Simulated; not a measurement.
Program: an electronic-structure code. Geometries: PBE0-D4/def2-TZVP. ΔE: electronic, gas phase. CCSD(T)/CBS is the MP2 limit (def2-TZVPP, def2-QZVPP) plus CCSD(T) − MP2 in def2-TZVPP, frozen cores. DFT in def2-TZVPP. B3LYP here is the variant with VWN-RPA as its local correlation; programs differ in this. One conformer a species, not always the lowest.

Reaction (ligand exchange at the Al–C bond): `[CH3][AlH][C]1(O)BC1` + `NC[SiH3]` → `[CH3][AlH][NH]C[SiH3]` + `OC1BC1`

`[CH3][AlH][C]1(O)BC1`:

Z-matrix (Å, degrees):
```
C
B 1 1.550
Al 1 2.334 2 94.0
C 1 1.626 2 54.8 3 42.1
H 1 1.091 2 116.9 3 154.7
H 1 1.105 2 124.8 3 -61.7
H 2 1.184 1 141.9 3 157.5
C 3 1.948 1 106.5 2 -87.6
H 3 1.596 1 117.5 2 127.8
O 4 1.387 1 124.2 2 117.3
H 8 1.093 3 112.7 1 30.1
H 8 1.095 3 109.8 1 149.9
H 8 1.094 3 111.8 1 -91.9
H 10 0.964 4 108.9 1 93.4
```

`NC[SiH3]`:

Z-matrix (Å, degrees):
```
C
Si 1 1.883
N 1 1.458 2 110.1
H 1 1.102 2 109.4 3 -127.3
H 1 1.095 2 107.0 3 118.1
H 2 1.489 1 110.0 3 174.3
H 2 1.490 1 109.4 3 55.2
H 2 1.485 1 111.0 3 -64.6
H 3 1.012 1 111.3 2 178.1
H 3 1.012 1 110.9 2 -62.8
```

`[CH3][AlH][NH]C[SiH3]`:

Z-matrix (Å, degrees):
```
C
Al 1 1.949
H 1 1.095 2 111.0
H 1 1.093 2 112.6 3 -120.7
H 1 1.095 2 111.1 3 118.3
N 2 1.776 1 119.6 3 119.7
H 2 1.588 1 125.0 3 -60.1
C 6 1.455 2 128.2 1 -177.7
H 6 1.010 2 120.0 1 -0.8
Si 8 1.887 6 111.2 2 115.2
H 8 1.096 6 109.2 2 -4.2
H 8 1.099 6 112.1 2 -120.9
H 10 1.490 8 108.9 6 55.1
H 10 1.491 8 112.2 6 175.3
H 10 1.488 8 109.7 6 -63.3
```

`OC1BC1`:

Cartesian coordinates in Å:
```
O 0.251 0.016 -1.697
C -0.335 -0.272 -0.463
B -0.738 0.837 0.502
C 0.416 -0.091 0.869
H 0.883 -0.682 -1.897
H -0.951 -1.175 -0.442
H -1.306 1.855 0.712
H 1.372 0.437 0.853
H 0.408 -0.925 1.563
```

```csv
level,ΔE (kcal/mol),difference from CCSD(T)/CBS
PBE-D4,-16.3,3.3
r2SCAN-D4,-18.2,1.4
PBE0-D4,-18.0,1.6
B3LYP-D4,-21.3,-1.7
ωB97X-V,-20.6,-1.0
ωB97M-V,-19.2,0.4
B2PLYP,-21.4,-1.8
PBE,-16.8,2.8
r2SCAN,-18.3,1.3
PBE0,-18.4,1.2
B3LYP,-22.1,-2.5
HF/def2-TZVPP,-27.8,-8.2
MP2/def2-TZVPP,-20.0,-0.4
SCS-MP2/def2-TZVPP,-21.7,-2.1
CCSD/def2-TZVPP,-21.8,-2.2
CCSD(T)/def2-TZVPP,-20.0,-0.4
HF/def2-QZVPP,-27.8,-8.2
MP2/def2-QZVPP,-19.7,-0.1
SCS-MP2/def2-QZVPP,-21.5,-1.9
HF/CBS(def2),-27.8,-8.2
MP2/CBS(def2),-19.5,0.1
CCSD/CBS(def2),-21.3,-1.7
CCSD(T)/CBS,-19.6,0
```

Largest T1 diagnostic among the species: 0.014.

The D4 term adds +0.8 kcal/mol with B3LYP and +0.4 kcal/mol with PBE0; it sums over pairs of atoms, weighted by their polarisabilities, and B3LYP, whose exchange is more repulsive, gets the larger term. From PBE to PBE0 (25 % exact exchange), in def2-TZVPP and without D4, ΔE moves by −1.7 kcal/mol. In def2-TZVPP, CCSD(T) changes the Hartree–Fock value by +7.8 kcal/mol (the triples alone add +1.8 kcal/mol) and MP2 changes it by +7.8 kcal/mol.

CCSD(T)/CBS has its own doubt, a few kJ/mol and more with outer-core shells, so smaller differences from it don't rank the levels.

Wall-clock times of runs on species here (9 to 15 atoms): PBE-D4/def2-TZVPP single point (4 runs), 1.9 to 3.1 s each; B3LYP-D4/def2-TZVPP single point (4 runs), 3.2 to 5.5 s each; wB97X-V/def2-TZVPP single point (4 runs), 5.5 to 7.5 s each; wB97M-V/def2-TZVPP single point (4 runs), 8 to 13 s each; PBE0-D4/def2-TZVP relaxation (4 runs), 18 s to 4.6 min each; CCSD(T)/def2-TZVPP single point (4 runs), 38 s to 9.4 min each. They ran on 2 to 4 threads of various Arm Neoverse and Intel Xeon processors. The hosts were shared, and the program was a development build.
